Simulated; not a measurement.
CoCl tetracyanoporphyrin (C24H8ClCoN8), relaxed as a quintet with UKS PBE-D4/def2-SVP, starting from the PBE-D4/def2-SVP geometry of the neutral singlet. Force threshold 0.03 eV/Å.

Single mean-field runs in def2-SVP are fitted with def2-universal-jkfit. At PBE-D4/def2-SVP a singlet of charge 0 lies 0.53 eV below the quintet, each at its own geometry.

Start:

```xyz
42

N     2.9795    5.0893   -1.2973
C     2.4181    4.0929   -1.0314
C     1.7386    2.8768   -0.7010
C     0.8354    2.8925    0.3687
C     0.5635    4.0745    1.1497
C    -0.3684    3.7115    2.0810
C    -0.6475    2.3151    1.8497
N     0.1094    1.8037    0.8127
C    -1.5753    1.5881    2.6052
C    -2.2783    2.2678    3.6510
N    -2.8507    2.8251    4.5115
C    -1.8637    0.2364    2.3815
C    -2.8321   -0.4987    3.1581
C    -2.8540   -1.7644    2.6430
C    -1.8980   -1.7772    1.5625
N    -1.2708   -0.5545    1.4157
C    -1.6495   -2.9098    0.7779
C    -2.3834   -4.1058    1.0623
N    -2.9812   -5.0882    1.2992
C    -0.7304   -2.9310   -0.2780
C    -0.4888   -4.1020   -1.0854
C     0.4479   -3.7406   -2.0126
C     0.7594   -2.3561   -1.7535
N     0.0536   -1.8633   -0.6722
C     1.6763   -1.6253   -2.5186
C     2.3321   -2.2868   -3.6059
N     2.8751   -2.8303   -4.4937
C     1.9758   -0.2777   -2.2852
C     2.9119    0.4696   -3.0893
C     2.9290    1.7368   -2.5779
C     2.0032    1.7381   -1.4715
N     1.4339    0.4943   -1.2751
H     1.0378    5.0490    0.9891
H    -0.8380    4.3185    2.8628
H    -3.4113   -0.0796    3.9882
H    -3.4552   -2.6266    2.9520
H    -0.9842   -5.0688   -0.9431
H     0.9008   -4.3416   -2.8088
H     3.4747    0.0570   -3.9339
H     3.5089    2.6070   -2.9048
Co   -0.0101    0.0034   -0.0087
Cl   -1.5938    0.5812   -1.3739
```

```
step  energy (eV)  largest force component (eV/Å)  SCF passes
   1  -86999.4623                           1.464          99
   2  -86999.9156                           1.060          33
   3  -87000.0154                           0.315          35
   4  -87000.0284                           0.148          27
   5  -87000.0323                           0.074          26
   6  -87000.0332                           0.006          21
```

Force components are those of the run's own axes.

End:

```xyz
42

N     3.039    5.083   -1.259
C     2.456    4.095   -1.009
C     1.746    2.889   -0.703
C     0.831    2.930    0.370
C     0.587    4.103    1.181
C    -0.349    3.739    2.114
C    -0.661    2.350    1.858
N     0.067    1.867    0.795
C    -1.584    1.595    2.615
C    -2.257    2.264    3.688
N    -2.807    2.811    4.569
C    -1.898    0.237    2.398
C    -2.839   -0.514    3.202
C    -2.860   -1.784    2.686
C    -1.931   -1.788    1.576
N    -1.350   -0.552    1.413
C    -1.656   -2.922    0.782
C    -2.359   -4.130    1.093
N    -2.935   -5.121    1.349
C    -0.743   -2.962   -0.295
C    -0.469   -4.146   -1.080
C     0.470   -3.783   -2.010
C     0.753   -2.383   -1.779
N     0.010   -1.895   -0.729
C     1.682   -1.631   -2.530
C     2.366   -2.304   -3.593
N     2.929   -2.855   -4.464
C     1.990   -0.270   -2.319
C     2.960    0.470   -3.097
C     2.977    1.741   -2.584
C     2.019    1.756   -1.500
N     1.426    0.524   -1.347
H     1.076    5.074    1.045
H    -0.795    4.347    2.910
H    -3.404   -0.110    4.049
H    -3.445   -2.649    3.019
H    -0.940   -5.124   -0.927
H     0.936   -4.399   -2.788
H     3.546    0.058   -3.927
H     3.581    2.599   -2.901
Co   -0.295    0.108   -0.255
Cl   -1.872    0.683   -1.616
```

By distances, no bond broke or formed. The bond that changes most is N24–Co41, from 1.98 to 2.08 Å (atoms count from 1).

No frequencies were taken in this run, so the end may be a saddle point.

It took 46 s on 4 threads of AMD EPYC 7R13 on a shared host and a share (37 GiB) of an NVIDIA H100 80GB HBM3, peak host memory 1.1 GiB.
